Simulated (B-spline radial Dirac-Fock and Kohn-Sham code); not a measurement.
## Binding energies of U²⁷⁺

System: uranium as U²⁷⁺, 1s2 2s2 2p6 3s2 3p6 3d10 4s2 4p6 4d10 4f14 5s2 5p3; nuclear rms radius 5.8571 fm (A = 238).

Model: multi-electron Dirac-Fock with separately optimised hole states, Breit and Lamb-shift corrections added in first order. Program: a B-spline atomic structure program. Correlation and solid-state effects are left out. Energies are counted from the vacuum level. Not every subshell is listed.

All terms are in eV, carry their sign (relaxation lowers the binding energy) and add up to the binding energy; ⟨r⟩ is the mean radius of the orbital in the initial state.

```csv
subshell,−ε (Koopmans),relaxation,Breit,self-energy,vacuum polarisation,binding energy,⟨r⟩ (bohr)
K (1s),117172.3,-89.78,-479.86,-341.27,85.14,116346.6,0.014
L1 (2s),22659.7,-48.56,-59.70,-55.79,13.41,22509.1,0.057
L2 (2p1/2),21851.6,-54.66,-98.63,-4.90,1.56,21695.0,0.046
L3 (2p3/2),18018.1,-48.33,-52.79,-5.12,-0.40,17911.5,0.056
M1 (3s),6327.9,-22.66,-12.08,-13.14,3.14,6283.2,0.147
M2 (3p1/2),5961.6,-24.63,-20.22,-1.49,0.40,5915.6,0.138
M3 (3p3/2),5067.1,-21.07,-10.19,-1.36,-0.12,5034.3,0.156
M4 (3d3/2),4490.7,-24.51,-9.05,0.83,-0.14,4457.9,0.135
M5 (3d5/2),4310.4,-23.47,-6.06,0.37,-0.13,4281.1,0.140
N1 (4s),2161.3,-5.81,-3.06,-3.53,0.85,2149.7,0.318
N3 (4p3/2),1754.8,-4.71,-2.34,-0.31,-0.04,1747.4,0.350
N4 (4d3/2),1487.9,-5.02,-1.80,0.24,-0.04,1481.3,0.346
N5 (4d5/2),1443.2,-4.64,-1.07,0.13,-0.04,1437.6,0.356
N6 (4f5/2),1094.2,-5.40,-0.35,0.21,-0.03,1088.7,0.341
N7 (4f7/2),1082.5,-5.18,-0.02,0.17,-0.03,1077.5,0.346
O1 (5s),955.0,-0.62,-0.95,-1.05,0.25,952.7,0.626
"O2,3 (5p)",840.0,-0.50,-0.95,-0.09,0.00,838.4,0.694
```

For the deepest level, K (1s), the Breit terms make up -0.412 % of the binding energy, QED -0.220 % and orbital relaxation -0.077 %.

Spin-orbit splittings: 2p 3783.5 eV, 3p 881.3 eV, 3d 176.8 eV, 4d 43.76 eV, 4f 11.19 eV.

Going to the tabulated ground configuration of the next ion removes an electron from O2,3 (5p), computed at 838.4 eV. NIST lists 840 ± 40 eV as the ionisation energy of this species (theoretical), +1.58 eV from the computed value, within the stated uncertainty.
